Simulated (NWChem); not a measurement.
Molecule: InNH₅F; SMILES of its parts N.[F][InH2]

```xyz
8

In    -0.1156     0.4547     0.0000
H     -0.4981     1.0134     1.5860
H     -0.4981     1.0134    -1.5860
F      1.6159    -0.5842     0.0000
N     -0.7981    -1.8003     0.0000
H     -1.2457    -2.1903    -0.8275
H     -1.2457    -2.1903     0.8275
H      0.1957    -2.0657     0.0000
```
Atoms are numbered in this order, from 1.

All runs: NWChem. Structure relaxed at the PBE0/def2-SVP level. def2 effective core potentials on In; no spin-orbit coupling. B3LYP is NWChem's, with the RPA form of VWN correlation. Ions are spin-unrestricted doublets at the neutral geometry; other ion states weren't tried.

```tsv
level	vertical ionisation energy, ΔSCF (eV)	−ε(HOMO) (eV)	ΔSCF minus −ε(HOMO) (eV)
B3LYP/def2-SVP	[?]	[?]	[?]
PBE/def2-SVP	9.56	6.19	3.37
r2SCAN/def2-SVP	9.78	6.59	3.19
LRC-wPBEh/def2-SVP	10.15	9.55	0.60
Hartree-Fock/def2-SVP	9.87	10.92	-1.05
```

### Question
Some entries are withheld; supply them.

### Answer

- B3LYP/def2-SVP, vertical ionisation energy, ΔSCF (eV): 9.97
- B3LYP/def2-SVP, −ε(HOMO) (eV): 7.47
- B3LYP/def2-SVP, ΔSCF minus −ε(HOMO) (eV): 2.50
